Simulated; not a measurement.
The numbers below are computed, except where a source is named.
Species: Hs I. Configuration: [Rn] 5f14 6d8 (not the ground configuration).

Level of theory: scalar-relativistic Kohn-Sham, PBE, spin-unpolarised, spherical densities, point nucleus (a radial shooting solver on a logarithmic mesh with Libxc functionals).

Energy parts (eV):
| part | energy |
|---|---|
| total | -1159878.51 |
| kinetic | 1509493.16 |
| electron-nucleus | -3069753.81 |
| Hartree | 417739.55 |
| exchange-correlation | -17357.41 |

Orbitals (lengths in bohr, moments of r in powers of bohr; r(max) is where P^2 peaks):
orbital,occ.,eigenvalue (eV),r(max),<1/r>
1s,2,-175159.4,0.005744,173.9
2s,2,-35027.43,0.03662,40.92
2p,6,-26819.94,0.03347,29.84
3s,2,-9279.364,0.1055,14.66
3p,6,-7081.423,0.1133,11.65
3d,10,-5675.186,0.09361,10.55
4s,2,-2587.861,0.2340,6.402
4p,6,-1877.308,0.2598,5.268
4d,10,-1341.606,0.2624,4.726
4f,14,-828.9833,0.2220,4.376
5s,2,-639.7696,0.4692,3.007
5p,6,-406.8106,0.5348,2.477
5d,10,-215.6427,0.5904,2.104
5f,14,-40.3954,0.6695,1.627
6s,2,-103.0849,0.9496,1.325
6p,6,-44.8714,1.162,1.004
6d,8,-3.7725,1.622,0.5967

The highest occupied level is 6d at -3.772 eV. Summed over all electrons, <r^2> = 81.99 bohr^2, which gives a Langevin (diamagnetic) susceptibility term of -64.9 x 10^-6 cm^3/mol. The density falls to 0.001 e/bohr^3 at r = 4.61 bohr.

The calculation behind this needed 0.27 s of wall time on one thread (processor not recorded).
